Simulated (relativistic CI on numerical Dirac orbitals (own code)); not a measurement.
Computed by Dirac-Coulomb-Breit CI, orbitals from a KLI potential per configuration, model QED (radiative potential, 1s self-energy scaled to tabulated hydrogen-like ionisation energies up to Z = 110 and extrapolated), unscaled Slater integrals (own radial code, finite nucleus).

The strongest absorption lines from the ground level of an ion, among the configurations computed and to levels below about 51200 eV (vacuum wavelength in nm, gf): 0.02447 (0.18), 0.02983 (0.05), 0.02993 (0.68), 0.03345 (0.12), 0.03360 (0.37), 0.03362 (0.065), 0.07768 (0.46), 0.07772 (0.89).

(1) Which ion is it?
A. Og¹¹³⁺
B. Mt¹⁰⁴⁺
C. Og¹¹⁵⁺
D. Fm⁹⁵⁺

## Answers

(1) A. Og¹¹³⁺ has 5 electrons and the ground level 2s²2p ²P°1/2; the strongest line goes to 2s2p² ²D3/2. The pattern of lines fixes the number of electrons, and along that sequence the line energies rise steadily with the charge (about as its square where n changes within one kind of shell, about linearly where n is kept but much faster in heavy ions where fine structure, which grows about as Z⁴, sets the gap, and irregularly where shells cross), which fixes Z. Configurations outside the model, such as inner-shell arrays, can give stronger lines. At this charge energies of transitions that change n are usually good to better than 1 %, and those within a shell (Δn = 0) to a few per cent.

LS names give the leading component of a level, which can be under half, so a name can repeat, a term be missing and a line seem to break the LS rules.

The calculation behind this took 0.99 s (wall time) on one thread (processor not recorded).
